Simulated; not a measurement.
Relaxation path of [GaCl(OH)]+ (start shape: linear). Level of theory: PBE-D3(BJ)/def2-TZVP, restricted.

```xyz
4

Ga    -0.2198     0.0000     0.5022
Cl    -0.2198     0.0000     2.8582
O     -0.2198     0.0000    -1.4752
H      0.6593     0.0000    -1.8851
```
Charge +1, spin multiplicity 1.

Energy above the end point at the optimiser's evaluations (trial steps that it rejected included):

(evaluation, kcal/mol): (1, 28.98); (2, 8.42); (3, 1.76); (4, 1.52); (5, 0.09); (6, 0.02); (7, 0.00); (8, 0.00)

Distances along the way (Å):

```json
[
 {"evaluation": "1", "Ga1–Cl2": "2.36", "Ga1–O3": "1.98", "O3–H4": "0.97"},
 {"evaluation": "2", "Ga1–Cl2": "2.16", "Ga1–O3": "1.87", "O3–H4": "0.99"},
 {"evaluation": "3", "Ga1–Cl2": "2.11", "Ga1–O3": "1.73", "O3–H4": "0.97"},
 {"evaluation": "5", "Ga1–Cl2": "2.04", "Ga1–O3": "1.72", "O3–H4": "0.98"},
 {"evaluation": "6", "Ga1–Cl2": "2.04", "Ga1–O3": "1.72", "O3–H4": "0.98"},
 {"evaluation": "8", "Ga1–Cl2": "2.04", "Ga1–O3": "1.72", "O3–H4": "0.98"}
]
```

Outcome: the intended bonds are there, in a shape that is bent, 172°; minimum (Cs).
